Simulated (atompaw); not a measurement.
What one change does to a pseudopotential (Pa (Z = 91), PAW (atompaw))

```
Element                 : Pa
Generator               : atompaw 4.2.0.5
Type                    : PAW
Functional              : PBE
Relativity              : scalar-relativistic
Frozen core             : [Xe] 4f14 5d10 6s2
Valence charge          : 11
Reference configuration : 5f2 6p6 6d1 7s1 7p1
Partial waves           : 7s (bound): rc 3.00 bohr; 7s channel at 0.5 Ry: rc 3.00 bohr; 6p (bound): rc 2.45 bohr; 7p (bound): rc 3.00 bohr; 6d (bound): rc 3.00 bohr; 6d channel at 0.4 Ry: rc 3.00 bohr; 5f (bound): rc 3.00 bohr; 5f channel at 0.2 Ry: rc 3.00 bohr
Local potential         : troulliermartins scheme with l = 4 at 0.5 Ry, radius 2.85 bohr
Core correction         : smooth core density matched at 2.80 bohr
Augmentation charge     : besselshape compensation charge, radius 2.40 bohr; PAW radius 3.00 bohr; waves and projectors: custom polynom gramschmidtortho
```

Change: augmentation besselshape compensation charge, radius 2.40 bohr; PAW radius 3.00 bohr; waves and projectors: custom rrkj vanderbiltortho.

Cutoffs: the cutoffs (Ry, on a coarse ladder) from which the occupation-weighted sum of valence levels, in a spherical-Bessel basis at the reference potential, stays within 10 and 1 mRy of its value at 400 Ry; they do not see the model core or the augmentation charge, which bear on the density cutoff.

**Question.** What does the change do?

**Answer.** The potential gets harder (12 Ry and 21 Ry → 15 Ry and 25 Ry); both files keep a bound ghost (s); the range in which the s phases agree narrows (upper end 3.8 → 1.5).

| quantity | base | changed |
| --- | --- | --- |
| cutoff, loose | 12 Ry | 15 Ry |
| cutoff, tight | 21 Ry | 25 Ry |
| bound ghosts | s | s |
| s: phases at 3.01 bohr within 0.05 rad from the reference energy up to (Ry; the scan ends near 5) | 3.8 | 1.5 |
| p: phases at 3.01 bohr within 0.05 rad from the reference energy up to (Ry; the scan ends near 5) | 1.1 | 1.2 |
| d: phases at 3.01 bohr within 0.05 rad from the reference energy up to (Ry; the scan ends near 5) | 3.3 | 2.7 |
| f: phases at 3.01 bohr within 0.05 rad from the reference energy up to (Ry; the scan ends near 5) | 1.4 | 0.9 |
| lowest overlap eigenvalue by channel | s 0.40, p 0.69, d 0.93, f 0.96 | s 0.72, p 0.07, d 0.91, f 0.07 |

 A true bound ghost makes a file unfit for plane-wave use even where its test errors are small: the radial tests pick states by their node count and pass the ghost by. The cutoffs see the waves, projectors and local potential, not the compensation charge or the core.

Timing: two timed runs behind this took 19 s of wall time each, on one thread (processor not recorded).
